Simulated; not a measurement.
A set of 12 reactions (ligand exchange), with CCSD(T)/CBS values in kJ/mol:

```tsv
reaction	ΔE
`[Cl][GeH3]` + `NCS` → `NC[S][GeH3]` + HCl	12.7
`FB(Cl)Br` + CH₃OH → `COB(F)Br` + HCl	-64.4
`O[SiH](F)[O][GeH3]` + `C1=CN1` → `[GeH3][N]1C=C1` + `O[SiH](O)F`	53.0
`O[SiH2]C#[C][GeH3]` + `OBF` → `O[SiH2]OBF` + `C#[C][GeH3]`	-64.4
`OC([SiH3])[TeH]` + `[CH3][Al]([OH])[SiH3]` → `[CH3][Al]([SiH3])[O][SiH3]` + `OC[TeH]`	-117.1
`C[Si]([AlH2])([SiH3])Cl` + `F[SiH](F)S` → `F[SiH](F)S[SiH3]` + `C[SiH]([AlH2])Cl`	-55.4
`C=N[SiH](C)[SiH3]` + HCl → `C=N[SiH]([SiH3])Cl` + CH₄	-116.7
`CB(Cl)O[SiH3]` + `[SiH3]N[SiH3]` → `CB(Cl)N([SiH3])[SiH3]` + `O[SiH3]`	28.7
`[SiH3]B1C[SiH2]1` + `[SiH3]C[AsH2]` → `[SiH3]C[AsH][SiH3]` + `B1C[SiH2]1`	-23.5
`C[O][Al]([OH])[F]` + H₂Te → `[OH][Al]([F])[TeH]` + CH₃OH	12.6
`BCC(N)F` + `CC[SeH]` → `B[Se]CC` + `CC(N)F`	-102.5
`F[Si](Cl)(Cl)Cl` + HI → `F[Si](Cl)(Cl)I` + HCl	15.8
```

Computed with an electronic-structure code on PBE0-D4/def2-TZVP structures; ΔE is electronic, products minus reactants. CCSD(T)/CBS is the MP2 limit (def2-TZVPP, def2-QZVPP) plus CCSD(T) − MP2 in def2-TZVPP, frozen cores. This one scheme is used for every species. Functionals use def2-TZVPP. B3LYP here is the variant with VWN-RPA as its local correlation; programs differ in this. Elements past krypton have def2 core potentials. For As, Br, Ge, I, Se, Te outer-core shells are correlated without core-valence functions, which leaves a few kJ/mol of doubt a bond. Scalar relativity is left out up to krypton. Each species was taken in one conformer, which may not be the lowest.

Question: Give the mean, mean absolute and largest difference (level minus CCSD(T)/CBS, kJ/mol) for: PBE-D4, r2SCAN-D4, PBE0-D4, B3LYP-D4, ωB97M-V, B2PLYP, PBE, PBE0, B3LYP, MP2/def2-TZVPP, CCSD/def2-TZVPP, MP2/def2-QZVPP, MP2/CBS(def2), CCSD/CBS(def2). (Estimate.)

Answer: Computed: 
| level | mean | mean absolute | largest |
| --- | --- | --- | --- |
| PBE-D4 | 2.5 | 6.5 | 14.0 |
| r2SCAN-D4 | 1.6 | 2.7 | 5.5 |
| PBE0-D4 | 1.7 | 3.3 | 8.4 |
| B3LYP-D4 | 1.9 | 3.5 | 9.6 |
| ωB97M-V | 2.0 | 3.0 | 8.2 |
| B2PLYP | 2.1 | 4.2 | 9.2 |
| PBE | 3.6 | 6.4 | 13.3 |
| PBE0 | 2.8 | 4.1 | 7.8 |
| B3LYP | 3.8 | 6.2 | 15.8 |
| MP2/def2-TZVPP | -1.0 | 2.3 | -4.9 |
| CCSD/def2-TZVPP | 2.7 | 4.8 | 9.5 |
| MP2/def2-QZVPP | -2.2 | 2.8 | -6.8 |
| MP2/CBS(def2) | -3.1 | 4.1 | -7.7 |
| CCSD/CBS(def2) | 0.6 | 2.7 | -5.0 |

The largest T1 diagnostic in the set is 0.014, for `[SiH3]B1C[SiH2]1` (customary mark 0.02).

CCSD(T)/CBS is a level of theory with its own doubt, and the functionals carry their triple-zeta basis error, so these figures describe this set and don't rank the functionals.

Wall-clock times of runs on species here (2 to 15 atoms): PBE-D4/def2-TZVPP single point (44 runs), 0.25 to 11 s each on 2 to 4 threads, plus one NVIDIA H100 GPU for one of the runs; r2SCAN-D4/def2-TZVPP single point (44 runs), 0.6 to 19 s each on 2 to 4 threads, plus one NVIDIA H100 GPU for one of the runs; MP2/def2-QZVPP single point (35 runs), 4.3 to 60 s each on 2 to 4 threads, plus one NVIDIA H100 GPU for one of the runs; PBE0-D4/def2-TZVP vibrational analysis (36 runs), 1.5 s to 5.3 min each on 2 to 4 threads, plus one NVIDIA H100 GPU for one of the runs. They ran on various AMD EPYC, Arm Neoverse and Intel Xeon processors (where recorded). Some hosts and some GPUs were shared with other jobs. The program was a development build.
